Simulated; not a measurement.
Input:
A basis named .json is the Basis Set Exchange file of that set.

Input:
```yaml
crystal:
  periodic: [false, false, false]
  atoms:
    - {symbol: Sr, position_ang: [0.29501425, -0.11245517, -0.18468336]}
    - {symbol: F, position_ang: [-0.86562395, 1.63285047, -0.84768634]}
    - {symbol: F, position_ang: [-0.37999178, -1.15803974, 1.62746054]}
basis:
  gaussian:
    orbitals: def2-TZVPP
    fitting: {mean_field: def2-universal-jkfit, correlation: def2-TZVPP-RIFIT.json}
total_charge: -1
magnetization: {spin_polarized: true, initial_magnetization: 1}
correlation: {method: mp2, electrons: outside_noble_gas}
```

Task: What final total energy does it print?

Result: -230.03510 Eh (RI-MP2/def2-TZVPP). The basis has 102 functions.
